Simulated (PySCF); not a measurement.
31P chemical shifts

All values are calculated (PySCF): structure optimised with GFN2-xTB, PBE0/pcSseg-1 with gauge-including orbitals. Equivalent nuclei averaged, in vacuum, one conformer, non-relativistic.

Shieldings were converted by a linear fit to measured shifts: 31P: δ = 270.09 − 0.828σ (rms 18.1 ppm, 64 shifts vs H3PO4, solution or neat liquid). A few per cent of atoms miss by over 2 rms, more outside the fitted compound classes.

**Question.** Give the 31P shifts of `FC(F)(F)P1CCCCC1`, `[SiH3]C/P=P/C1CCC1`, `CCP(CC)C(F)=C(F)F`.

**Answer.** 
```json
{"compound": "FC(F)(F)P1CCCCC1", "environment": "phosphorus bonded to 3 C, in a 6-membered ring", "δ (ppm)": "-30.0"}
{"compound": "[SiH3:1][CH2:2]/[P:3]=[P:4]/[CH:5]1[CH2:6][CH2:7][CH2:8]1", "environment": "P4: phosphorus bonded to C, P", "δ (ppm)": "544.9"}
{"compound": "[SiH3:1][CH2:2]/[P:3]=[P:4]/[CH:5]1[CH2:6][CH2:7][CH2:8]1", "environment": "P3: phosphorus bonded to C, P", "δ (ppm)": "525.4"}
{"compound": "CCP(CC)C(F)=C(F)F", "environment": "phosphorus bonded to 3 C", "δ (ppm)": "-26.2"}
```

**Question.** Match the shifts 207.5, 8.4, -29.8 ppm to `CCP1CC(C(F)(F)F)C1`, `CC(C)(C)/C=P\C(F)(F)F`, `FC(F)(F)CCP1CCC1`.

**Answer.** 207.5: CC(C)(C)/C=P\C(F)(F)F (phosphorus bonded to 2 C); 8.4: FC(F)(F)CCP1CCC1 (phosphorus bonded to 3 C, in a 4-membered ring); -29.8: CCP1CC(C(F)(F)F)C1 (phosphorus bonded to 3 C, in a 4-membered ring).

Cost: 6 timed runs behind this (PBE0/pcSseg-1 NMR shielding; inputs of 20 atoms) took 41 s to 2 min of wall time each (median 53 s), on one thread of Arm Neoverse V1 or Intel Xeon Platinum 8259CL (where recorded). Some hosts were shared with other jobs, which can slow a run.
